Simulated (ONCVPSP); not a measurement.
Building the ONCV potential for astatine (At) (PBE, scalar-relativistic).

```json
{
 "Element": "At",
 "Generator": "ONCVPSP 4.0.1",
 "Type": "optimised norm-conserving Vanderbilt (ONCV)",
 "Functional": "PBE",
 "Relativity": "scalar-relativistic",
 "Frozen core": "[Kr] 4d10 4f14",
 "Valence charge": "25",
 "Reference configuration": "5s2 5p6 5d10 6s2 6p4 (charge +1)",
 "Partial waves": "5s+6s: rc 1.50 bohr, ncon 4, nbas 9, qcut 6.2 1/bohr, 2 projectors; 5p+6p: rc 1.40 bohr, ncon 4, nbas 7, qcut 9.4 1/bohr, 2 projectors; 5d: rc 1.25 bohr, ncon 5, nbas 9, qcut 8.9 1/bohr, 2 projectors, debl 1.7 Ha",
 "Local potential": "polynomial inside 0.95 bohr (lpopt 5, dvloc0 1 Ha)",
 "Core correction": "Teter function, fcfact 2, rcfact 1.8"
}
```

In the d channel the program set the typed energies aside and used -1.785, 0.250 Ha.

(1) Estimate the cutoffs (Ha) at which the residual kinetic energy of the hardest occupied pseudo-wave falls to 1 and 0.1 mHa per electron.

(2) What does a ghost test show?

(3) Tests: 5s2 5p6 5d10 6s2 6p5; 5s2 5p6 5d10 6s2 6p3; 5s2 5p6 5d10 6s2 6p2; 5s2 5p6 5d10 6s2 6p1. Which has the largest error in its energy relative to the reference configuration, and how large is it?

## Answers

(1) 29 Ha and 121 Ha.

(2) No bound ghost flagged; GHOST(+) flagged for s at 42.9 eV.

(3) 5s2 5p6 5d10 6s2 6p1, with -47 meV (all-electron minus pseudo) on +83.45 eV.

Run time: the ONCVPSP run behind this took 5.8 s (wall time) on one thread (processor not recorded).
